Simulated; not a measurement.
Species: Rg. Configuration: [Rn] 5f14 6d8 7s1 7d2 (a chosen configuration; the ground configuration is not known). Method: scalar-relativistic Kohn-Sham, r2SCAN, spin-polarised, spherical densities, finite nucleus; open shells are filled with parallel spins first (spin-orbit coupling, left out, can overturn this in heavy ions); meta-GGA in the generalised Kohn-Sham scheme; Fermi nuclear charge, rms radius 6.05 fm (estimated from 0.836 A^(1/3) + 0.57 fm); computed with a radial shooting solver on a logarithmic mesh with Libxc functionals.

Local quantities along the radius. ELF = 1/(1 + alpha^2) is the electron localisation function; alpha = (tau - tau_W)/tau_unif compares the Pauli kinetic energy density with that of the uniform gas (summed over spins). tau is taken from the large components.

```
   r/bohr * ELF (the largest magnitude, 1, reaches the edge; | marks zero)
  0.00107 |                                                      *
 0.001509 |                                                      *
 0.002129 |                                                      *
 0.003003 |                                                      *
 0.004236 |                                                     *
 0.005975 |                                                  *
 0.008428 |                                      *
  0.01198 |                    *
   0.0169 |                     *
  0.02384 |                                    *
  0.03363 |                                        *
  0.04744 |                       *
  0.06692 |                       *
   0.0944 |                                     *
   0.1332 |                      *
   0.1878 |                            *
   0.2671 |                                    *
   0.3767 |               *
   0.5314 |                                   *
   0.7496 |                          *
    1.057 |                          *
    1.492 |                             *
    2.104 |                      *
    2.968 |       *
    4.186 | *
    5.952 |        *
    8.396 |        *
    11.84 |  *
    16.71 *
```

On this mesh the ELF has minima near r = 0.014, 0.057, 0.16, 0.38, 0.89, 4.2 bohr, which separate the shells, and maxima near 0.028 (0.75), 0.094 (0.70), 0.22 (0.69), 0.53 (0.65), 1.3 (0.55), 7.0 (0.18).

Self-consistent cycle (total energy in hartree, residual of the potential): 1: -45780.57845, 2e+01; 2: -45785.76895, 1e+01; 3: -45786.24204, 2e+00; 4: -45786.06984, 3e-01; 5: -45786.19248, 1e-02; 6: -45786.20491, 3e-03; 7: -45786.20492, 1e-03; 8: -45786.20505, 2e-04; 9: -45786.20505, 1e-04; 10: -45786.20504, 8e-05; 11: -45786.20505, 3e-05; 12: -45786.20504, 1e-05; 13: -45786.20504, 9e-06.

Timing: the calculation behind this took 0.39 s on one thread of Arm Neoverse V2. The host was shared, so the time is rough.
